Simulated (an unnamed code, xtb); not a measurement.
PBE-D3(BJ) against CCSD(T) for [BeH3]−, multiplicity 1. Each level is taken at its own relaxed geometries (xtb for GFN2-xTB; the unnamed code for the rest; where no basis is named, def2-TZVPD; no orbitals frozen; DFT functionals carry a dispersion term only where D3 is named; B3LYP without a tag has the VWN-RPA local term).

The structure compared is the lowest at CCSD(T) among those that both levels reach and that pass the checks made (modes over 15 cm⁻¹, clear bonding, no singlet with degenerate open orbitals and, where defined, T1 under 0.022 for singlets or 0.03 for open shells and <S²> within 0.1 of the pure value). Its geometry at CCSD(T):

```xyz
4

Be     0.0000     0.0000     0.0000
H      1.4261     0.0000     0.0000
H     -0.7131     1.2351     0.0000
H     -0.7131    -1.2351     0.0000
```
Charge -1, spin multiplicity 1.

| quantity | GFN2-xTB | B3LYP/6-31G* | HF/6-31G* | HF | PBE-D3(BJ) | MP2 | CCSD(T) | PBE-D3(BJ) − CCSD(T) |
|---|---|---|---|---|---|---|---|---|
| mean Be–H bond (Å) | 1.388 | 1.419 | 1.434 | 1.435 | 1.430 | 1.423 | 1.426 | +0.004 |
| highest mode (cm⁻¹) | 1594 | 1737 | 1733 | 1700 | 1655 | 1701 | 1677 | -22 |
| harmonic zero-point energy (kcal/mol) | 9.99 | 11.13 | 11.39 | 11.05 | 10.57 | 11.00 | 10.81 | -0.24 |

The ab initio and DFT runs are restricted. Only some starts were tried; other isomers or loose complexes may lie lower. Modes are matched by rank, not by symmetry. 

CCSD(T) is a level with limits of its own, so these are differences from it and not errors. Differences are taken before rounding.
Bonds are judged by distance (1.2 times the sum of covalent radii, 1.32 for bridging hydrogen, 1.5 where pieces are held stiffly; atoms across a flat four-ring of two O, N, S or halogen bridges, and doubly bridged s-block atoms, are not joined).
